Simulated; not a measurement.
`c1coc(-c2ccc(-c3ccc(-c4ccc(-c5ccc(-c6ccc(-c7ccc(-c8ccco8)o7)o6)o5)o4)o3)o2)c1`. Total charge 0; singlet. Geometry PBE-D4/def2-SVP, basis def2-SVP.

```
run  HOMO (eV)  LUMO (eV)
  A      -4.87      -1.95
  B      -5.79      -0.95
  C      -4.27      -2.53
  D      -4.65      -2.02
  E      -7.00      -0.11
  F      -4.13      -2.49
```

LC-ωPBE has ω = 0.4 bohr⁻¹. B3LYP takes the VWN-RPA correlation. Single mean-field runs in def2-SVP are fitted with def2-universal-jkfit.

Task: The runs used B3LYP, CAM-B3LYP, LC-ωPBE, PBE, PBE0, r2SCAN. Estimate which is which.

Result: A PBE0 (25 % exact exchange); B CAM-B3LYP (range-separated); C r2SCAN (0 % exact exchange); D B3LYP (20 % exact exchange); E LC-ωPBE (range-separated); F PBE (0 % exact exchange). Exact exchange lowers occupied and raises empty levels; among semilocal functionals meta-GGAs tend to open the gap a little, and such runs are hard to tell apart. The gap grows from 1.64 eV (PBE) to 6.88 eV (LC-ωPBE).

Time and hardware: 6 timed runs behind this (inputs of 58 atoms) took 8 to 12 s of wall time each (median 10 s), on one NVIDIA H100 GPU, with 2 threads of AMD EPYC 7R13. The hosts and some GPUs were shared with other jobs. The program was a development build.
